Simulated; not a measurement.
Isoelectronic series with 31 electrons, each ion in its NIST ground configuration. Calculated with a radial shooting solver on a logarithmic mesh with Libxc functionals: scalar-relativistic Kohn-Sham, r2SCAN, spin-polarised, spherical densities, finite nucleus; open shells are filled with parallel spins first (spin-orbit coupling, left out, can overturn this in heavy ions); meta-GGA in the generalised Kohn-Sham scheme; Fermi nuclear charge, rms radius of each element as measured or else 0.836 A^(1/3) + 0.57 fm. Total energies (hartree) and mean radii <r> (bohr):

| ion | configuration | E (hartree) | 4p up | 4s down | 4s up | 3d down |
|---|---|---|---|---|---|---|
| La26+ | [Ar] 3d10 4s2 4p1 | -8165.8520 | 0.5990 | 0.5846 | 0.5848 | 0.2534 |
| Nd29+ | [Ar] 3d10 4s2 4p1 | -9191.8731 | 0.5524 | 0.5400 | 0.5401 | 0.2356 |
| Eu32+ | [Ar] 3d10 4s2 4p1 | -10286.0716 | 0.5125 | 0.5014 | 0.5015 | 0.2202 |
| Dy35+ | [Ar] 3d10 4s2 4p1 | -11450.1619 | 0.4779 | 0.4676 | 0.4677 | 0.2067 |
| Tm38+ | [Ar] 3d10 4s2 4p1 | -12686.0220 | 0.4476 | 0.4377 | 0.4379 | 0.1947 |
| Hf41+ | [Ar] 3d10 4s2 4p1 | -13995.5969 | 0.4207 | 0.4111 | 0.4113 | 0.1840 |
| Re44+ | [Ar] 3d10 4s2 4p1 | -15381.2703 | 0.3968 | 0.3873 | 0.3874 | 0.1744 |
| Tl50+ | [Ar] 3d10 4s2 4p1 | -18391.0452 | 0.3559 | 0.3460 | 0.3461 | 0.1579 |
| Po53+ | [Ar] 3d10 4s2 4p1 | -20021.0209 | 0.3383 | 0.3280 | 0.3282 | 0.1507 |
| Fr56+ | [Ar] 3d10 4s2 4p1 | -21738.8051 | 0.3222 | 0.3115 | 0.3116 | 0.1441 |
| Th59+ | [Ar] 3d10 4s2 4p1 | -23548.5040 | 0.3074 | 0.2962 | 0.2963 | 0.1380 |
| Np62+ | [Ar] 3d10 4s2 4p1 | -25455.0590 | 0.2939 | 0.2819 | 0.2821 | 0.1324 |
| Cm65+ | [Ar] 3d10 4s2 4p1 | -27462.5008 | 0.2813 | 0.2687 | 0.2689 | 0.1273 |
| Es68+ | [Ar] 3d10 4s2 4p1 | -29577.2324 | 0.2697 | 0.2563 | 0.2565 | 0.1224 |
| No71+ | [Ar] 3d10 4s2 4p1 | -31805.4867 | 0.2589 | 0.2446 | 0.2448 | 0.1180 |

Estimate the row of Pt47+ ([Ar] 3d10 4s2 4p1).

Answer. E (hartree) -16845.4753; 4p up 0.3753; 4s down 0.3657; 4s up 0.3658; 3d down 0.1657.

Time and hardware: 16 timed runs behind this took 0.12 to 0.15 s of wall time each (median 0.13 s), on one thread (processor not recorded).
